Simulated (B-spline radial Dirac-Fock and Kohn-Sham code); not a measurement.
# Photoelectron lines of Es⁶⁺ at 2000 eV

System: einsteinium as Es⁶⁺ in the configuration [Rn] 5f7.

Input file task.json (cfg lists n, l and occupation; rrms is the nuclear radius in fm):

```json
{"items": [{
  "Z": 99,
  "q": 6,
  "cfg": [[1, 0, 2], [2, 0, 2], [2, 1, 6], [3, 0, 2], [3, 1, 6], [3, 2, 10], [4, 0, 2], [4, 1, 6], [4, 2, 10], [4, 3, 14], [5, 0, 2], [5, 1, 6], [5, 2, 10], [5, 3, 7], [6, 0, 2], [6, 1, 6]],
  "A": 252,
  "rrms": 5.8505,
  "do": ["binding", "quiet", "photo"],
  "hv": [21.22, 32.5, 40.81, 66.8, 714.0, 800, 863.0, 1250.0, 1253.6, 2000, 2984.4, 4000, 7860.0, 9420.0, 12000, 18900.0]
}]}
```

Command: `python xray_run.py task.json out`

Method: Dirac-Hartree-Slater photoionisation with all multipoles and Dirac-Fock thresholds. Computed with a B-spline atomic structure program. The asymmetry parameter β is from the dipole term alone. Kinetic energies are from the vacuum level. Open shells are spread statistically over j, without multiplet splitting.

| subshell | electrons | binding (eV) | kinetic (eV) | σ (kb) | β |
| --- | --- | --- | --- | --- | --- |
| 4s | 2 | 1989.2 | 10.78 | 19.2 | 1.16 |
| 4p1/2 | 2 | 1794.0 | 206.0 | 15.6 | 0.23 |
| 4p3/2 | 4 | 1440.3 | 559.7 | 84.0 | 0.79 |
| 4d3/2 | 4 | 1133.4 | 866.6 | 120 | 0.67 |
| 4d5/2 | 6 | 1070.3 | 929.7 | 180 | 1.01 |
| 4f5/2 | 6 | 664.4 | 1335.6 | 197 | 0.96 |
| 4f7/2 | 8 | 647.5 | 1352.5 | 248 | 0.98 |
| 5s | 2 | 537.6 | 1462.4 | 7.43 | 1.46 |
| 5p1/2 | 2 | 455.6 | 1544.4 | 6.74 | 1.35 |
| 5p3/2 | 4 | 365.4 | 1634.6 | 24.7 | 1.29 |
| 5d3/2 | 4 | 242.0 | 1758.0 | 27.2 | 1.10 |
| 5d5/2 | 6 | 228.3 | 1771.7 | 39.4 | 1.34 |
| 5f5/2 | 3 | 94.80 | 1905.2 | 11.7 | 1.11 |
| 5f7/2 | 4 | 92.62 | 1907.4 | 14.7 | 1.11 |
| 6s | 2 | 147.5 | 1852.5 | 1.89 | 1.51 |
| 6p1/2 | 2 | 118.1 | 1881.9 | 1.55 | 1.45 |
| 6p3/2 | 4 | 99.30 | 1900.7 | 5.08 | 1.36 |

Branching ratios of the spin-orbit partners (statistical value in brackets): 4p 5.37 (2.00), 4d 1.50 (1.50), 4f 1.26 (1.33), 5p 3.66 (2.00), 5d 1.45 (1.50), 5f 1.25 (1.33), 6p 3.28 (2.00).
